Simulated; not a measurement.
Reactions of CH$_{7}$ClOSSi$_{2}$, SMILES `CO[SiH2]S[SiH2]Cl`.

Isolated molecules relaxed with PBE0-D4/def2-TZVP; ΔE leaves out vibrations. CBS: MP2 limit from def2 TZ/QZ plus the TZ coupled-cluster correction, frozen cores. This one scheme is used for every species. DFT in def2-TZVPP. For Ga outer-core shells are correlated without core-valence functions, which leaves a few kJ/mol of doubt a bond. Scalar relativity is left out up to krypton. Each species was taken in one conformer, which may not be the lowest.

```json
{"reaction": "`CO[SiH2]S[SiH2]Cl` + `[CH3][GaH][CH2]F` → `F[CH2][GaH][SiH2]Cl` + `CO[SiH2]SC`", "CCSD(T)/CBS(def2) (kcal/mol)": "?"}
{"reaction": "`CO[SiH2]S[SiH2]Cl` + `F[SiH2]F` → `F[SiH2]Cl` + `CO[SiH2]S[SiH2]F`", "CCSD(T)/CBS(def2) (kcal/mol)": "2.7"}
{"reaction": "`CO[SiH2]S[SiH2]Cl` + `OCF` → `COCF` + `O[SiH2]S[SiH2]Cl`", "CCSD(T)/CBS(def2) (kcal/mol)": "-4.1"}
{"reaction": "`CO[SiH2]S[SiH2]Cl` + `CB(N)[SiH3]` → `CB(N)[SiH2]Cl` + `CO[SiH2]S[SiH3]`", "CCSD(T)/CBS(def2) (kcal/mol)": "-0.1"}
```

Fill in the missing values. (Best estimate.)

The calculation gave: `CO[SiH2]S[SiH2]Cl` + `[CH3][GaH][CH2]F` → `F[CH2][GaH][SiH2]Cl` + `CO[SiH2]SC`: +24.1 kcal/mol.

Largest T1 diagnostic: 0.013, for `CB(N)[SiH3]`.

Wall-clock times of runs on species here: PBE0-D4/def2-TZVP vibrational analysis (8 runs), 4.1 s to 4.7 min each. They ran on 2 to 4 threads of various AMD EPYC and Arm Neoverse processors (where recorded), plus one NVIDIA H100 GPU for one of the runs. Some shared hosts and GPUs; development build.
